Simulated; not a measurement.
Species: neutral helium. Configuration: 1s1 2s1 (not the ground configuration).

Method: non-relativistic Kohn-Sham, PBE, spin-polarised, spherical densities, point nucleus; open shells are filled with parallel spins first; computed with a radial shooting solver on a logarithmic mesh with Libxc functionals.

Energy parts (hartree):
| part | energy |
|---|---|
| total | -2.17681 |
| kinetic | 2.16684 |
| electron-nucleus | -4.61407 |
| Hartree | 1.01371 |
| exchange-correlation | -0.74328 |

Orbitals (lengths in bohr, moments of r in powers of bohr; <r^-3> diverges for s and p1/2; r(90%) holds 90 % of the orbital's charge):
1s up: occ. 1; eigenvalue (hartree) -1.26397; <r^4> 1.681; r(90%) 1.37
2s up: occ. 1; eigenvalue (hartree) -0.10590; <r^4> 806.9; r(90%) 6.60
2p up: occ. 0; eigenvalue (hartree) -0.06220; <r^4> 1285; r(90%) 7.41; <r^-3> 0.07336

The highest occupied level is 2s up at -2.882 eV. The electron density at the nucleus is 2.686 e/bohr^3. Virial ratio -V/T = 2.00460. The spin density at the nucleus is 2.686 e/bohr^3 (1s 2.565, 2s 0.121), a Fermi contact field of 141 T.

Timing: the run behind this took 0.09 s of wall time on one thread (processor not recorded).
